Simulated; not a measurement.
Program: an electronic-structure code.

The input (input.yaml):

```yaml
crystal:
  periodic: [false, false, false]
  atoms:
    - { symbol: Si, position_ang: [-0.636626, 1.073395, 0.08987] }
    - { symbol: "N", position_ang: [0.683092, -0.120823, 0.239933] }
    - { symbol: C, position_ang: [0.558278, -1.384177, -0.223397] }
    - { symbol: S, position_ang: [-0.796469, -1.958908, -0.965293] }
    - { symbol: H, position_ang: [-0.947642, 1.358768, -1.329468] }
    - { symbol: H, position_ang: [-1.837545, 0.648429, 0.844771] }
    - { symbol: H, position_ang: [-0.031514, 2.274382, 0.72987] }
    - { symbol: H, position_ang: [1.566155, 0.122882, 0.680876] }
    - { symbol: H, position_ang: [1.442271, -2.013948, -0.067162] }
magnetization:
  spin_polarized: true
basis:
  gaussian: { orbitals: "6-31G*" }
hamiltonian:
  xc: r2scan
  dispersion: d4
neb:
  order_check: false
  images: 2
  f_tol: 0.05
  max_iterations: 8
  climbing: true
  final_atoms:
    - { symbol: Si, position_ang: [-0.63905393, 1.14731331, 0.11257366] }
    - { symbol: "N", position_ang: [0.82419871, 0.14153315, 0.38117667] }
    - { symbol: C, position_ang: [1.12798759, -1.13883692, 0.08892297] }
    - { symbol: S, position_ang: [-0.23617112, -1.92053997, -0.71932818] }
    - { symbol: H, position_ang: [-0.92016223, 1.25481677, -1.34039067] }
    - { symbol: H, position_ang: [-1.80210904, 0.54451471, 0.80932521] }
    - { symbol: H, position_ang: [-0.31423614, 2.4788769, 0.6856236] }
    - { symbol: H, position_ang: [1.59830031, 0.60976417, 0.8476065] }
    - { symbol: H, position_ang: [0.36124585, -3.11744213, -0.86550975] }
  initial_path: idpp
  relax_end_points: true
```

Command:

```bash
$ dft run input.yaml --threads 2 --pin off --max-ram 3072MiB --backend cpu --events-out ev --progress --plain --runs-dir out
```

Problem. What happens when this is run?

Solution. The program refused the input.

```
Error: invalid value for `basis.gaussian`: such a run doesn't read neb.relax_end_points; remove what it names
```

Timing: the r2SCAN-D4/6-31G* path search behind this (9 atoms in its input) lasted 0.02 s of wall time on 2 threads of Intel Xeon Platinum 8488C (Sapphire Rapids). The host was shared with other jobs. The program was a development build.
